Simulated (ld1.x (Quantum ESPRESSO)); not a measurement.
## Logarithmic derivatives: Ge (Z = 32), PAW

Ge (Z = 32), PAW, made with ld1.x (Quantum ESPRESSO) 7.5 (LDA (PZ), scalar-relativistic). Core [Ar] 3d10, reference 4s2 4p1.75 (charge +0.25). Waves: 4s (bound): rcut 1.10, rcutus 1.50 bohr; 4s channel at -0.15 Ry: rcut 1.10, rcutus 1.50 bohr; 4p (bound): rcut 2.10, rcutus 2.40 bohr; 4p channel at 1.1 Ry: rcut 2.10, rcutus 2.40 bohr; 4d channel at 0.05 Ry: rcut 2.25, rcutus 2.40 bohr; 4d channel at 1.5 Ry: rcut 2.25, rcutus 2.40 bohr. Local part: all-electron potential smoothed inside 2.30 bohr (lloc = -2). Core correction: a·sin(br)/r model core inside 1.10 bohr. Augmentation charge: PSQ, inside the norm-conserving radii.

The phase is arctan(r·u′/u) with u = r·R(r), unwrapped; energies in Ry, scanned from -3 to 5 Ry. A pole is an energy at which the radial function vanishes at the test radius. The pseudo phase is shifted by a multiple of π to meet the all-electron one at the reference energy, and phase errors are pseudo minus all-electron; the curves can meet again beyond the range given. Levels narrower than the energy grid can be missing from the lists of poles.

For each channel, where are the poles, and over which energies does the pseudopotential scatter like the atom?

```
channel  radius (bohr)  reference energy (Ry)  poles, all-electron  poles, pseudo  unbroken range about the reference energy with phases within 0.05 rad  phase error 1 Ry above the reference energy (rad)
      s           2.59                  -1.02                -0.11          -0.11                                                        the whole range                                             -0.000
      p           2.59                  -0.42                 1.02           1.02                                                              below 3.7                                             -0.000
      d           2.59                   0.05          -2.30, 3.04           2.96                                                            -2.2 to 3.9                                             -0.001
```

Phases in the p channel:

```json
{"E (Ry)": "-3.00", "all-electron": "1.308", "pseudo": "1.308"}
{"E (Ry)": "-2.52", "all-electron": "1.272", "pseudo": "1.272"}
{"E (Ry)": "-2.04", "all-electron": "1.216", "pseudo": "1.216"}
{"E (Ry)": "-1.56", "all-electron": "1.116", "pseudo": "1.116"}
{"E (Ry)": "-1.08", "all-electron": "0.884", "pseudo": "0.884"}
{"E (Ry)": "-0.60", "all-electron": "0.076", "pseudo": "0.076"}
{"E (Ry)": "-0.12", "all-electron": "-1.055", "pseudo": "-1.055"}
{"E (Ry)": "0.36", "all-electron": "-1.399", "pseudo": "-1.400"}
{"E (Ry)": "0.84", "all-electron": "-1.536", "pseudo": "-1.536"}
{"E (Ry)": "1.32", "all-electron": "-1.618", "pseudo": "-1.618"}
{"E (Ry)": "1.80", "all-electron": "-1.682", "pseudo": "-1.682"}
{"E (Ry)": "2.28", "all-electron": "-1.746", "pseudo": "-1.747"}
{"E (Ry)": "2.76", "all-electron": "-1.827", "pseudo": "-1.829"}
{"E (Ry)": "3.24", "all-electron": "-1.954", "pseudo": "-1.964"}
{"E (Ry)": "3.72", "all-electron": "-2.222", "pseudo": "-2.268"}
{"E (Ry)": "4.20", "all-electron": "-2.968", "pseudo": "-3.166"}
{"E (Ry)": "4.68", "all-electron": "-3.939", "pseudo": "-4.081"}
```

Time and hardware: the run behind this took 1.5 s (wall time) on one thread (processor not recorded).
